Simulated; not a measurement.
Correlation energies from several functionals, in hartree. Species: Lu+ [Xe] 4f14 6s2; Mg+ [Ne] 3s1; Ba [Xe] 6s2; Hs2+ [Rn] 5f14 6d5 7s1. Method: non-relativistic Kohn-Sham, LDA (Slater exchange, Perdew-Wang correlation), spin-polarised, spherical densities, point nucleus; computed with a radial shooting solver on a logarithmic mesh with Libxc functionals. Every spin shell is full or empty, so the densities are truly spherical. Functionals are evaluated on that one density, not self-consistently.

functional      Lu+       Mg+       Ba     Hs2+
PW92        -7.1835  -0.84139  -5.3565  -11.559
VWN5        -7.2134  -0.84569  -5.3789  -11.605
PZ          -7.1877  -0.83823  -5.3575  -11.570
Wigner      -3.7783  -0.53707  -2.9701  -5.6361
Chachiyo    -7.1019  -0.82560  -5.2882  -11.443
PBE         -4.1648  -0.38144  -3.0077  -6.9911
PBEsol      -4.6782  -0.45112  -3.4023  -7.7714
P86         -4.6957  -0.42706  -3.4216  -7.8095
PW91        -4.4774  -0.42024  -3.2480  -7.4752
OP (B88)    -3.6786  -0.41768  -2.7463  -5.8081
TPSS        -4.1654  -0.38288  -3.0102  -6.9805
revTPSS     -4.2046  -0.39330  -3.0483  -7.0258
SCAN        -4.2356  -0.37962  -3.0190  -7.0493
r2SCAN      -4.2540  -0.38268  -3.0382  -7.0485
B95         -5.1759  -0.44131  -3.6878  -8.7547

Timing: 4 timed runs behind this took 0.12 to 0.37 s of wall time each, on one thread (processor not recorded).
